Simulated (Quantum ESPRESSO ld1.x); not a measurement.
Problem. The mean radii <r> (bohr) of the occupied orbitals of an atom or ion are listed with their occupations. Calculated with ld1.x of Quantum ESPRESSO 7.5: Dirac Kohn-Sham, PBEsol, spin-unpolarised, spherical densities, point nucleus.

| orbital | occ. | <r> |
|---|---|---|
| 1s1/2 | 2 | 0.01257 |
| 2s1/2 | 2 | 0.05194 |
| 2p1/2 | 2 | 0.04176 |
| 2p3/2 | 4 | 0.05271 |
| 3s1/2 | 2 | 0.1356 |
| 3p1/2 | 2 | 0.1271 |
| 3p3/2 | 4 | 0.1467 |
| 3d3/2 | 4 | 0.1261 |
| 3d5/2 | 6 | 0.1318 |
| 4s1/2 | 2 | 0.2933 |
| 4p1/2 | 2 | 0.2908 |
| 4p3/2 | 4 | 0.3287 |
| 4d3/2 | 4 | 0.3232 |
| 4d5/2 | 6 | 0.3342 |
| 4f5/2 | 6 | 0.3185 |
| 4f7/2 | 8 | 0.3238 |
| 5s1/2 | 2 | 0.5984 |
| 5p1/2 | 2 | 0.6176 |
| 5p3/2 | 4 | 0.6941 |
| 5d3/2 | 4 | 0.7548 |
| 5d5/2 | 6 | 0.7789 |
| 6s1/2 | 2 | 1.194 |
| 6p1/2 | 0.666667 | 1.270 |
| 5f5/2 | 1.71429 | 0.9548 |
| 5f7/2 | 2.28571 | 0.9683 |
| 6p3/2 | 1.33333 | 1.405 |

Name the element and its charge. Open shells, if any, are shared by 2j + 1.

Solution. Z = 97, berkelium, charge +11: Bk11+ in [Hg] 5f4 6p2. The 1s radius gives Z: for a bare nucleus <r> = (2 gamma + 1)/(2Z) with gamma = sqrt(1 - (Z/c)^2), 0.01244 bohr for Z = 97, and screening makes it slightly larger (0.01257 here). The occupations add up to 86, and the charge is Z minus that.

The calculation behind this took 1.8 s (wall time) on one thread (processor not recorded).
